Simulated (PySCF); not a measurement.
# Frontier levels across methods

Species: C3H9NSi.
Structure used (PBE0-D3(BJ)/def2-SVP), in Å, numbered top down from 1:
```xyz
14
C3H9NSi angstrom
C     -2.6749    0.1648    0.1317
C     -1.4931    0.4704   -0.4043
C     -0.3074   -0.4455   -0.4366
N      0.8557    0.1691    0.1643
Si     2.4868   -0.0622   -0.3650
H     -2.8553   -0.8132    0.5912
H     -3.5078    0.8728    0.1276
H     -1.3283    1.4609   -0.8461
H     -0.0638   -0.6737   -1.4909
H     -0.5794   -1.4141    0.0296
H      0.6947    0.4920    1.1122
H      3.0892   -1.4066   -0.0649
H      3.3301    0.9692    0.3102
H      2.5281    0.1062   -1.8509
```

Basis pcSseg-1 throughout (PySCF), one geometry. One conformer (not necessarily the lowest) at the PBE0-D3(BJ)/def2-SVP geometry, without solvent, vibrations or thermal averaging.

Q: How do the orbital energies, the gap and the dipole change with the method?

A: 
| method | kind | HOMO (eV) | LUMO (eV) | gap (eV) | μ (D) | SCF cycles |
| --- | --- | --- | --- | --- | --- | --- |
| BLYP | GGA | -5.34 | -0.85 | 4.49 | 0.90 | 15 |
| OPBE | GGA | -5.45 | -0.87 | 4.59 | 0.90 | 16 |
| PBE | GGA | -5.47 | -1.00 | 4.47 | 0.91 | 15 |
| B97-D | GGA | -5.47 | -0.88 | 4.60 | 0.90 | 15 |
| KT2 | GGA | -5.56 | -1.03 | 4.53 | 0.88 | 15 |
| KT3 | GGA | -5.57 | -0.94 | 4.63 | 0.87 | 16 |
| LDA | LDA | -5.57 | -1.24 | 4.33 | 0.89 | 15 |
| BP86 | GGA | -5.58 | -1.09 | 4.49 | 0.92 | 15 |
| B97-2 | global hybrid | -6.56 | -0.01 | 6.55 | 0.90 | 13 |
| B3LYP | global hybrid | -6.58 | -0.19 | 6.39 | 0.90 | 14 |
| PBE0 | global hybrid | -6.81 | 0.02 | 6.84 | 0.91 | 14 |
| mPW1PW91 | global hybrid | -6.85 | 0.02 | 6.87 | 0.90 | 14 |
| BHandHLYP | global hybrid | -8.06 | 1.13 | 9.19 | 0.90 | 12 |
| CAM-B3LYP | range-separated hybrid | -8.18 | 1.18 | 9.36 | 0.90 | 12 |
| wB97X-D | range-separated hybrid | -8.69 | 1.84 | 10.53 | 0.92 | 12 |
| LC-wPBE | range-separated hybrid | -9.55 | 2.36 | 11.91 | 0.92 | 12 |
| HF | Hartree–Fock | -9.89 | 3.67 | 13.56 | 0.93 | 10 |

The HOMO spans 4.55 eV, from BLYP down to HF, and the gap runs from 4.33 eV (LDA) to 13.56 eV (HF). Over the methods BLYP (0 %), OPBE (0 %), PBE (0 %), B97-D (0 %), KT2 (0 %), KT3 (0 %), LDA (0 %), BP86 (0 %), B97-2 (21 %), B3LYP (20 %), PBE0 (25 %), mPW1PW91 (25 %), BHandHLYP (50 %), HF (100 %), a straight line through the gap against the share of exact exchange rises by 0.91 eV for each 10 % (correlation coefficient 0.999). The dipole ranges from 0.87 D (KT3) to 0.93 D (HF). This basis has no diffuse functions.

Timing: 17 timed runs behind this (inputs of 14 atoms) needed 4.3 to 15 s of wall time each (median 11 s), on one thread of Arm Neoverse V2. For example: HF/pcSseg-1 NMR shielding, 4.3 s; PBE0/pcSseg-1 NMR shielding, 7.7 s; wB97X-D/pcSseg-1 NMR shielding, 9.7 s; BLYP/pcSseg-1 NMR shielding, 14 s; KT2/pcSseg-1 NMR shielding, 14 s; OPBE/pcSseg-1 NMR shielding, 15 s. Each time covers all that its run computed. The hosts were shared with other jobs, which can slow a run.
